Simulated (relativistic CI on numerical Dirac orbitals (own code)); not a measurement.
## One change at a time: Ds72+

Base calculation: Dirac-Coulomb-Breit CI, KLI orbitals optimised for each configuration, model QED (radiative potential, 1s self-energy scaled to tabulated hydrogen-like ionisation energies), unscaled Slater integrals.

Configurations in the expansion (outside the closed core [Ar] 3d10): 4s2 4p6 4d2, 4s2 4p6 4d 4f, 4s2 4p5 4d3, 4s2 4p5 4d2 4f, 4s 4p6 4d3, 4s 4p6 4d2 4f, 4s2 4p6 4f 5s, 4s2 4p6 4d 5s, 4s2 4p6 4d 5p, 4s2 4p6 4f2, 4s2 4p5 4f3, 4s 4p6 4f3, 4s2 4p6 4f 5p, 4s2 4p5 4f2 5p, 4s 4p6 4f2 5p. Double excitations out of closed p, d and f shells are left out; levels of such configurations are missing from the list, as are those of other unlisted configurations, and high levels can miss mixing partners.

The lowest level and the first level of each name with at least 55 % of one term (blank where a level has no safe partner in the second run):

```csv
Level,Base (eV),Shift (eV)
4s2 4p6 4d2 3F_2,0.000,0.000
4s2 4p6 4d2 3P_0,16.649,-7.582
4s2 4p6 4d2 3F_3,145.451,-145.451
4s2 4p6 4d2 3P_1,155.406,-146.339
4s2 4p6 4d2 1G_4,155.422,
4s2 4p6 4d2 3F_4,296.502,
4s2 4p6 4d2 1S_0,319.269,-284.534
4s2 4p6 4d 4f 3H°_4,494.327,
4s2 4p6 4d 4f 3H°_5,554.745,
4s2 4p5 4d3 3I°_7,599.806,-319.736
```

At this charge energies of transitions that change n are usually good to better than 1 %, and those within a shell (Δn = 0) to a few per cent.

(1) One thing was changed in a second run, which moved the levels as shown. Which?
A. configuration mixing switched off
B. valence Slater integrals scaled by 0.9
C. non-relativistic limit
D. Breit term removed
E. one mean potential for all configurations
F. QED terms removed

Results:

(1) C. Non-relativistic limit. Without relativity the fine structure collapses and s electrons lose their extra binding.

LS names give the leading component of a level, which can be under half, so a name can repeat, a term be missing and a line seem to break the LS rules.

Run times: of two timed runs behind this, the shorter took 1.2 s of wall time and the longer 3 s, on one thread of AMD EPYC 7R43 (Zen 3). The hosts were shared with other jobs, which can slow a run.
